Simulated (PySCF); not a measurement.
Isomers of C7H6N2, mass 118.053 u with the commonest isotopes. Computed with PySCF 2.14.0, PBE0-D3(BJ)/def2-SVP geometry optimisation, gas phase. One conformer each, none proved a minimum here; rigid rotors.

Task: Order these by out-of-plane moment Σ m c² = (Ia + Ib − Ic)/2, smallest first.
A. `c1ccn2cncc2c1`
B. 6-methylpyridine-2-carbonitrile (`c1c(nc(C#N)cc1)C`)
C. `[CH3:1][CH:2]=[C:3]=[C:4]([C:5]#[N:6])[CH2:7][C:8]#[N:9]` with C3–C4–C7–C8 -107°

Result: A (0.00 u·Å²), B (1.59 u·Å²), C (49.64 u·Å²).

Task: Order these by rotational constant A, smallest first.
A. `[CH3:1][CH:2]=[C:3]=[C:4]([C:5]#[N:6])[CH2:7][C:8]#[N:9]` with C3–C4–C7–C8 -107°
B. `C1=CC2=CN=CN2C=C1`
C. 6-methylpyridine-2-carbonitrile (`Cc1cccc(C#N)n1`)
D. `N#CC1=CC=C(N)C=C1` (4-aminobenzonitrile)

Result: A (1946 MHz), C (3283 MHz), B (4064 MHz), D (5583 MHz).

Task: Order these by rotational constant B, largest first.
A. 4-aminobenzonitrile (`N#Cc1ccc(N)cc1`)
B. `C1=CC2=NC=CN2C=C1`
C. `c1ccn2cncc2c1`
D. 6-methylpyridine-2-carbonitrile (`CC1=NC(C#N)=CC=C1`)
E. `[CH3:1][CH:2]=[C:3]=[C:4]([C:5]#[N:6])[CH2:7][C:8]#[N:9]` with C3–C4–C7–C8 -107°
F. `c1ccc2[nH]ncc2c1`

Result: B (1735 MHz), C (1687 MHz), F (1637 MHz), D (1271 MHz), E (1056 MHz), A (990.5 MHz).

| SMILES | point group | Ia (u·Å²) | Ib (u·Å²) | Ic (u·Å²) | κ | μa (D) | μb (D) | μc (D) |
| --- | --- | --- | --- | --- | --- | --- | --- | --- |
| CC=C=C(C#N)CC#N | C1 | 259.73 | 478.73 | 639.18 | -0.54 | 4.89 | 2.03 | 3.43 |
| c1ccn2cncc2c1 | Cs | 124.34 | 299.64 | 423.98 | -0.66 | 3.25 | 0.91 | 0.00 |
| N#Cc1ccc(N)cc1 | near C2v | 90.53 | 510.22 | 600.57 | -0.94 | 7.08 | 0.00 | 0.64 |
| c1ccn2ccnc2c1 | Cs | 126.02 | 291.36 | 417.37 | -0.63 | 1.90 | 2.70 | 0.00 |
| c1ccc2[nH]ncc2c1 | Cs | 126.46 | 308.65 | 435.11 | -0.66 | 1.19 | 1.25 | 0.00 |
| Cc1cccc(C#N)n1 | Cs | 153.94 | 397.58 | 548.35 | -0.70 | 4.93 | 2.89 | 0.00 |

Timing: 6 timed runs behind this (PBE0-D3(BJ)/def2-SVP geometry optimisation; inputs of 15 atoms) needed 50 s to 1.7 min of wall time each (median 58 s), on one thread of Arm Neoverse N1 (where recorded). Some hosts were shared, so the times are rough.
